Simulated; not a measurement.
Pu+, 93 electrons, occupied as [Rn] 5f6 7s1. Calculated with a radial shooting solver on a logarithmic mesh with Libxc functionals: scalar-relativistic Kohn-Sham, BLYP, spin-polarised, spherical densities, point nucleus; open shells are filled with parallel spins first (spin-orbit coupling, left out, can overturn this in heavy ions).

Normalised radial functions P(r) = r R(r), r in bohr:

```
   r/bohr * 7s up, o 5f up, + 7s down (the largest magnitude, 0.885, reaches the edge; | marks zero, & curves that meet)
 0.001393                             o&
 0.001903                             o&
 0.002621                             o&
 0.003609                             o&
  0.00497                             o&
 0.006845                             o&
 0.009426                             o&
  0.01288                             &
  0.01773                            &o
  0.02442                           *+o
  0.03363                           & o
  0.04632                           & |o
  0.06378                             & o
  0.08714                             | & o
     0.12                             | +*   o
   0.1653                            &|           o
   0.2276                         &   |             o
   0.3134                           & |         o
   0.4316                            o|   &
   0.5944             o               |    &
    0.812   o                      &  |
    1.118  o                 &        |
     1.54        o                 &  |
    2.121               o             |        &
     2.92                      o      |                +*
    4.022                          o  |                &
    5.494                            o|        *+
    7.566                             o  &
    10.42                             &+
```

7s up: eigenvalue -9.266 eV, 6 radial nodes at r = 0.0148, 0.0610, 0.157, 0.343, 0.727, 1.68 bohr, <r> = 3.71 bohr, 90 % of the charge inside 5.34 bohr. 5f up: eigenvalue -8.854 eV, 1 radial node at r = 0.419 bohr, <r> = 1.40 bohr, 90 % of the charge inside 2.30 bohr. 7s down (empty): eigenvalue -8.349 eV, 6 radial nodes at r = 0.0148, 0.0610, 0.157, 0.343, 0.727, 1.70 bohr, <r> = 3.82 bohr, 90 % of the charge inside 5.52 bohr.

Run time: the calculation behind this took 0.38 s of wall time on one thread (processor not recorded).
